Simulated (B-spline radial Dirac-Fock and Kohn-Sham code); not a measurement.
# Core and valence levels of Th⁷⁰⁺

System: Th⁷⁰⁺, 1s2 2s2 2p6 3s2 3p6 3d2; nuclear rms radius 5.7848 fm (A = 232).

These are calculated numbers from a radial B-spline solver; the model is multi-electron Dirac-Fock with separately optimised hole states, Breit and Lamb-shift corrections added in first order. Electron correlation is not included. Energies are counted from the vacuum level.

All terms are in eV, carry their sign (relaxation lowers the binding energy) and add up to the binding energy; ⟨r⟩ is the mean radius of the orbital in the initial state.

| subshell | −ε (Koopmans) | relaxation | Gaunt | retardation | self-energy | vacuum polarisation | binding energy | ⟨r⟩ (bohr) |
| --- | --- | --- | --- | --- | --- | --- | --- | --- |
| K (1s) | 116120.0 | -43.62 | -493.97 | 47.67 | -312.86 | 75.60 | 115392.8 | 0.014 |
| L1 (2s) | 26151.5 | -11.24 | -59.64 | 4.43 | -51.30 | 11.87 | 26045.6 | 0.058 |
| L2 (2p1/2) | 25417.7 | -14.87 | -96.79 | 8.21 | -4.25 | 1.30 | 25311.3 | 0.047 |
| L3 (2p3/2) | 21931.4 | -11.33 | -60.93 | 13.78 | -4.96 | -0.32 | 21867.6 | 0.057 |
| M1 (3s) | 10117.1 | -1.52 | -14.51 | 1.41 | -13.49 | 3.08 | 10092.1 | 0.145 |
| M2 (3p1/2) | 9812.8 | -1.95 | -23.49 | 2.22 | -1.64 | 0.40 | 9788.3 | 0.135 |
| M3 (3p3/2) | 8906.7 | -1.44 | -15.14 | 3.92 | -1.66 | -0.08 | 8892.3 | 0.150 |
| M4,5 (3d) | 8434.8 | -1.96 | -8.29 | 1.61 | 0.29 | -0.10 | 8426.4 | 0.133 |

For the deepest level, K (1s), the Breit terms make up -0.387 % of the binding energy, QED -0.206 % and orbital relaxation -0.038 %.

Going to the tabulated ground configuration of the next ion removes an electron from M4,5 (3d), computed at 8426.4 eV. NIST lists 8550 ± 60 eV as the ionisation energy of this species (theoretical), +123.62 eV from the computed value. Where a p, d or f shell is open in either ion the computed value averages over both j values and all terms, while the table refers to the lowest levels; that difference holds spin-orbit splitting (largest in heavy or highly charged ions), term energies where several electrons share open shells, and correlation, and it can reach 10 % or more.
